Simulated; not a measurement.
Tb2+, 63 electrons, occupied as [Kr] 4d10 4f9 5s1 5p6 6s1 (not the ground configuration). Method: Dirac Kohn-Sham, PBE, spin-unpolarised, spherical densities, finite nucleus; open shells fill j = l - 1/2 first; Fermi nuclear charge, rms radius 5.06 fm; computed with a radial shooting solver on a logarithmic mesh with Libxc functionals.

X-ray form factor f0, the Fourier transform of the density (f0(0) = 63):

| sin(theta)/lambda (1/angstrom) | f0 (electrons) |
|---|---|
| 0.05 | 62.160 |
| 0.1 | 59.943 |
| 0.15 | 56.957 |
| 0.2 | 53.671 |
| 0.25 | 50.342 |
| 0.3 | 47.111 |
| 0.4 | 41.267 |
| 0.5 | 36.375 |
| 0.6 | 32.281 |
| 0.8 | 25.849 |
| 1 | 21.339 |
| 1.25 | 17.767 |
| 1.5 | 15.461 |
| 2 | 11.879 |

The run behind this took 0.18 s on one thread of Intel Xeon Platinum 8488C. The host was shared with other jobs, which can slow a run.
